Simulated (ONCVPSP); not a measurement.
## What one change does to a pseudopotential (Cf (Z = 98), ONCV)

californium, optimised norm-conserving Vanderbilt (ONCV), made with ONCVPSP 4.0.1 (PBE, fully relativistic). Core [Xe] 4f14 5d10, reference 5f9.5 6s2 6p6 6d0.5 7s2. Waves: 6s+7s: rc 2.15 bohr, ncon 3, nbas 6, qcut 6.2 1/bohr, 2 projectors; 6p: rc 2.00 bohr, ncon 4, nbas 8, qcut 6.9 1/bohr, 2 projectors, debl 2 Ha; 6d: rc 3.80 bohr, ncon 3, nbas 8, qcut 4.7 1/bohr, 2 projectors, debl 0.5 Ha; 5f: rc 1.55 bohr, ncon 3, nbas 7, qcut 9.6 1/bohr, 2 projectors, debl 1.4 Ha. Local part: polynomial inside 1.25 bohr (lpopt 2, dvloc0 2 Ha). Core correction: Teter function, fcfact 5.5, rcfact 1.

Open shells are filled in proportion to 2j + 1.

Change: f: rc 1.78.

Cutoffs: the cutoffs (Ha) at which the residual kinetic energy of the hardest occupied pseudo-wave falls to 1 and 0.1 mHa per electron; they do not see the model core or the augmentation charge, which bear on the density cutoff. Errors are all-electron minus pseudo energies relative to the spin-unpolarised reference configuration.

Predict the effect on cutoff, ghosts and configuration errors.

The potential gets softer (41 Ha and 46 Ha → 37 Ha and 41 Ha); both files keep a bound ghost (d); of the 3 tests that both files solve, the error grows in 2 and shrinks in 0 by more than 15 % and 0.3 meV (median size 6.5 → 13.9 meV). A larger radius leaves more room for a smooth pseudo-wave, so fewer plane waves are needed.

```csv
quantity,base,changed
"cutoff, loose",41 Ha,37 Ha
"cutoff, tight",46 Ha,41 Ha
loose cutoff by channel,"s 13 Ha, p 16 Ha, d 5.6 Ha, f 41 Ha","s 13 Ha, p 16 Ha, d 5.6 Ha, f 37 Ha"
bound ghosts,d5/2,d5/2
GHOST(+) flags under 300 eV,s at 127.1 eV,s at 127.1 eV
tests with a reliable result,3 of 4,3 of 4
"error for 5f10 6s2 6p6 6d0 7s2, meV [ΔE -1.96 eV]",+0.9,+6.8
"error for 5f10 6s2 6p6 6d0 7s1, meV [ΔE 4.66 eV]",+6.5,+14
"error for 5f10 6s1 6p6 6d0 7s2, meV [ΔE 59.64 eV]",+41,+35
s: phases at 2.19 bohr within 0.05 rad from the reference energy up to (Ha; the scan ends near 5),4.0,4.0
p3/2: phases at 2.02 bohr within 0.05 rad from the reference energy up to (Ha; the scan ends near 5),to the end of the scan,to the end of the scan
p1/2: phases at 2.02 bohr within 0.05 rad from the reference energy up to (Ha; the scan ends near 5),to the end of the scan,to the end of the scan
d5/2: phases at 3.86 bohr within 0.05 rad from the reference energy up to (Ha; the scan ends near 5),2.3,2.3
d3/2: phases at 3.86 bohr within 0.05 rad from the reference energy up to (Ha; the scan ends near 5),2.3,2.3
"rms error of d²Exc/dni dnj with the model core, mHa",4.26,4.26
```

 A true bound ghost makes a file unfit for plane-wave use even where its test errors are small: the radial tests pick states by their node count and pass the ghost by.

Timing: of two timed runs behind this, the shorter needed 8.6 s of wall time and the longer 9.1 s, on one thread (processor not recorded).
